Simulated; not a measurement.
B₃C (the lowest doublet isomer of a short search), 4 atoms. Hardware: 4 threads of Arm Neoverse V2 on a shared host.

Correlated methods freeze 4 core orbitals.

How many basis functions does each of these runs have, and roughly what does it cost? BLYP-D4/def2-TZVP, charge 0 quartet, energy, from earlier orbitals; CCSD(T)/def2-TZVPP, charge 0 doublet, energy, from earlier orbitals; B3LYP-D4/6-31G, charge 0 doublet, energy; ωB97X-V/def2-TZVP, charge 0 doublet, energy, from earlier orbitals; PBE-D4/def2-TZVPD, charge -1 triplet at the geometry of the charge 0 doublet, energy, from earlier orbitals; r2SCAN-D4/def2-TZVPD, charge -1 triplet at the geometry of the charge 0 doublet, energy, from earlier orbitals; HF/6-31G, charge 0 doublet, energy; HF/def2-TZVP, charge 0 doublet, energy, from earlier orbitals; PBE-QIDH/def2-TZVP, charge 0 doublet, energy, from earlier orbitals; PBE-D4/def2-SVP, charge 0 doublet, energy, from earlier orbitals; PBE0-D4/def2-TZVP, charge 0 quartet, energy, from earlier orbitals; PBE-D4/def2-TZVP, charge 0 doublet, energy and forces, from earlier orbitals.

Other jobs shared the machine, so times can vary by a factor of up to 3. A dash marks memory too small to be measured apart from the calling script's.

```json
{"run": "HF/6-31G, charge 0 doublet, energy", "functions": "36", "fitting or Cholesky vectors": "505", "wall time": "0.1 s", "peak host memory (GiB)": "–"}
{"run": "B3LYP-D4/6-31G, charge 0 doublet, energy", "functions": "36", "fitting or Cholesky vectors": "505", "wall time": "0.35 s", "peak host memory (GiB)": "–"}
{"run": "HF/def2-TZVP, charge 0 doublet, energy, from earlier orbitals", "functions": "124", "fitting or Cholesky vectors": "908", "wall time": "0.35 s", "peak host memory (GiB)": "–"}
{"run": "PBE-D4/def2-SVP, charge 0 doublet, energy, from earlier orbitals", "functions": "56", "fitting or Cholesky vectors": "620", "wall time": "0.4 s", "peak host memory (GiB)": "–"}
{"run": "BLYP-D4/def2-TZVP, charge 0 quartet, energy, from earlier orbitals", "functions": "124", "fitting or Cholesky vectors": "687", "wall time": "0.85 s", "peak host memory (GiB)": "–"}
{"run": "PBE-D4/def2-TZVP, charge 0 doublet, energy and forces, from earlier orbitals", "functions": "124", "fitting or Cholesky vectors": "687", "wall time": "0.9 s", "peak host memory (GiB)": "–"}
{"run": "PBE-D4/def2-TZVPD, charge -1 triplet at the geometry of the charge 0 doublet, energy, from earlier orbitals", "functions": "148", "fitting or Cholesky vectors": "669", "wall time": "1 s", "peak host memory (GiB)": "–"}
{"run": "PBE-QIDH/def2-TZVP, charge 0 doublet, energy, from earlier orbitals", "functions": "124", "fitting or Cholesky vectors": "784", "wall time": "1.1 s", "peak host memory (GiB)": "–"}
{"run": "PBE0-D4/def2-TZVP, charge 0 quartet, energy, from earlier orbitals", "functions": "124", "fitting or Cholesky vectors": "687", "wall time": "1.4 s", "peak host memory (GiB)": "–"}
{"run": "r2SCAN-D4/def2-TZVPD, charge -1 triplet at the geometry of the charge 0 doublet, energy, from earlier orbitals", "functions": "148", "fitting or Cholesky vectors": "669", "wall time": "1.9 s", "peak host memory (GiB)": "–"}
{"run": "ωB97X-V/def2-TZVP, charge 0 doublet, energy, from earlier orbitals", "functions": "124", "fitting or Cholesky vectors": "687", "wall time": "5.5 s", "peak host memory (GiB)": "–"}
{"run": "CCSD(T)/def2-TZVPP, charge 0 doublet, energy, from earlier orbitals", "functions": "124", "fitting or Cholesky vectors": "784", "wall time": "8.5 s", "peak host memory (GiB)": "1.2"}
```
